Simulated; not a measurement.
The numbers below are computed, except where a source is named.
Species: the lanthanum ion La53+. Configuration: 1s1 2s2 2p1 (not the ground configuration). Code: a radial shooting solver on a logarithmic mesh with Libxc functionals. Model: scalar-relativistic Kohn-Sham, MS2 meta-GGA, spin-unpolarised, spherical densities, finite nucleus; meta-GGA in the generalised Kohn-Sham scheme; Fermi nuclear charge, rms radius 4.855 fm.

Normalised radial functions P(r) = r R(r), r in bohr:

| r | 1s |
|---|---|
| 0.002272 | 2.0989 |
| 0.00303 | 2.6121 |
| 0.004009 | 3.1867 |
| 0.005348 | 3.8368 |
| 0.007075 | 4.4854 |
| 0.009437 | 5.0949 |
| 0.01249 | 5.5247 |
| 0.01665 | 5.6627 |
| 0.02204 | 5.3779 |
| 0.02939 | 4.6004 |
| 0.03889 | 3.4605 |
| 0.05145 | 2.1888 |
| 0.06862 | 1.0752 |
| 0.0908 | 0.3973 |
| 0.1211 | 0.0937 |
| 0.1602 | 0.0134 |
| 0.2137 | 0.0009 |
| 0.2828 | 0.0000 |

1s: eigenvalue -44781 eV, 0 radial nodes, <r> = 0.0248 bohr, 90 % of the charge inside 0.0447 bohr.

The run behind this took 0.03 s (wall time) on one thread (processor not recorded).
